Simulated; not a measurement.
Basis sets compared for BEt2(iBu) (C8H19B). Charge 0, multiplicity 1. Geometry r2SCAN-D4/def2-SVP. The program on 4 threads of AMD EPYC 7B13 on a shared host; times are rough, and most runs start from earlier orbitals.

```xyz
28

B    -0.073   -0.482    0.075
C    -0.202   -0.445    1.649
C    -0.846   -1.648    2.347
H    -0.857    0.444    1.804
H     0.749   -0.174    2.141
H    -1.028   -1.457    3.417
H    -1.813   -1.916    1.892
H    -0.200   -2.539    2.284
C    -1.186   -1.192   -0.795
C    -0.710   -2.628   -1.100
H    -1.333   -0.663   -1.754
H    -2.167   -1.238   -0.291
H    -1.426   -3.167   -1.740
H     0.262   -2.630   -1.622
H    -0.586   -3.220   -0.178
C     1.174    0.166   -0.664
C     1.128    1.713   -0.801
C     1.301    2.436    0.535
C    -0.143    2.182   -1.512
H     1.262   -0.253   -1.684
H     2.107   -0.096   -0.129
H     1.987    2.000   -1.437
H     0.444    2.262    1.207
H     1.380    3.525    0.381
H     2.210    2.103    1.061
H    -1.042    1.968   -0.907
H    -0.272    1.680   -2.485
H    -0.120    3.269   -1.693
```

Binding counts from free atoms (B doublet, C triplet, H doublet) in the same basis, without a counterpoise term.

| level | functions | energy (Eh) | HOMO (eV) | LUMO (eV) | binding per atom (eV) | wall time |
| --- | --- | --- | --- | --- | --- | --- |
| HF/STO-3G | 64 | -334.7385 | -9.78 | 7.36 | 4.02 | 0.45 s |
| HF/6-31G | 119 | -338.5625 | -10.87 | 3.77 | 3.07 | 1.1 s |
| PBE-D4/def2-SVP | 221 | -340.4202 | -6.35 | -1.31 | 4.23 | 2.5 s |
| PBE0-D4/def2-SVP | 221 | -340.5023 | -7.72 | -0.33 | 4.20 | 4 s |

(1) Estimate the rows for PBE-D4/def2-TZVP, PBE0-D4/def2-TZVP (with forces).

## Answers

(1) 
```csv
level,functions,energy (Eh),HOMO (eV),LUMO (eV),binding per atom (eV),wall time
PBE-D4/def2-TZVP,393,-340.7860,-6.43,-1.45,4.19,5.5 s
PBE0-D4/def2-TZVP (with forces),393,-340.8575,-7.75,-0.46,4.16,14 s
```
